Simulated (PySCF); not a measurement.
Ligands exchanged one at a time, B CH3-OH. Gas-phase values, no solvent. One relaxed conformer stands for each flexible species; it need not be the lowest. Strings in code marks are SMILES.

The S1 excitation (TDA) from two functionals at the same geometries (PBE0-D3(BJ)/def2-TZVP), both in PySCF: PBE-D3(BJ)/def2-TZVP and B3LYP-D3(BJ)/def2-TZVP. B3LYP has the VWN-RPA correlation part, as in Gaussian. Excitations are Tamm–Dancoff values on a coarser integration grid. The basis has no diffuse functions, so Rydberg states are missing or too high.

```json
[
 {"species": "0 of 3 CH3 replaced by OH (`CB(C)C`)", "PBE-D3(BJ)/def2-TZVP (eV)": "6.12", "B3LYP-D3(BJ)/def2-TZVP (eV)": "6.48"},
 {"species": "1 of 3 CH3 replaced by OH (`CB(C)O` (C–B–O–H torsion 178°))", "PBE-D3(BJ)/def2-TZVP (eV)": "6.82", "B3LYP-D3(BJ)/def2-TZVP (eV)": "7.19"},
 {"species": "2 of 3 CH3 replaced by OH (`OB(C)O` (O–B–O–H torsion 0°, O–B–O–H torsion 180°))", "PBE-D3(BJ)/def2-TZVP (eV)": "7.39", "B3LYP-D3(BJ)/def2-TZVP (eV)": "8.03"},
 {"species": "3 of 3 CH3 replaced by OH (`OB(O)O` (a polar conformer, dipole 3.0 D, not the C3h minimum, which has no dipole; S1 may differ there))", "PBE-D3(BJ)/def2-TZVP (eV)": "6.76", "B3LYP-D3(BJ)/def2-TZVP (eV)": "7.54"}
]
```

Over these rows, all four members of the series, with no instability flagged (it was tested for open shells, ions and some series alone), PBE minus B3LYP-D3(BJ): mean -0.54 eV, from -0.78 eV to -0.36 eV.
